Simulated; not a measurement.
Input:

Input:
```yaml
crystal:
  periodic: [false, false, false]
  atoms:
    - {symbol: C, position_ang: [2.25944736, -0.35172746, -1.00168097]}
    - {symbol: C, position_ang: [1.43005009, 0.42973446, -0.05034071]}
    - {symbol: C, position_ang: [0.40995222, -0.20412682, 0.83860163]}
    - {symbol: C, position_ang: [-1.01421397, 0.06221602, 0.38772159]}
    - {symbol: C, position_ang: [-1.85158559, 0.79127634, 1.12023553]}
    - {symbol: C, position_ang: [-1.40827661, -0.52912869, -0.93492785]}
    - {symbol: H, position_ang: [3.11715333, 0.22024998, -1.35951390]}
    - {symbol: H, position_ang: [1.69055957, -0.66172072, -1.89272040]}
    - {symbol: H, position_ang: [2.62951320, -1.27536921, -0.54448485]}
    - {symbol: H, position_ang: [1.43286079, 1.51179672, -0.11163594]}
    - {symbol: H, position_ang: [0.57701064, -1.28704176, 0.86851057]}
    - {symbol: H, position_ang: [0.51934845, 0.16560856, 1.86377964]}
    - {symbol: H, position_ang: [-2.86488473, 0.99085689, 0.79341798]}
    - {symbol: H, position_ang: [-1.55133678, 1.21207274, 2.07206495]}
    - {symbol: H, position_ang: [-2.44963312, -0.31642077, -1.17476948]}
    - {symbol: H, position_ang: [-1.26909739, -1.61454910, -0.93142182]}
    - {symbol: H, position_ang: [-0.78373488, -0.13494642, -1.74088210]}
basis:
  gaussian:
    orbitals: cc-pVDZ
magnetization: {spin_polarized: true, initial_magnetization: 1}
correlation: {method: ccsd_t, electrons: outside_noble_gas}
```

**Question.** What final total energy does it print?

**Answer.** -234.49208 Eh (CCSD(T)/cc-pVDZ). The basis has 139 functions.

It need not be the lowest isomer of its formula.
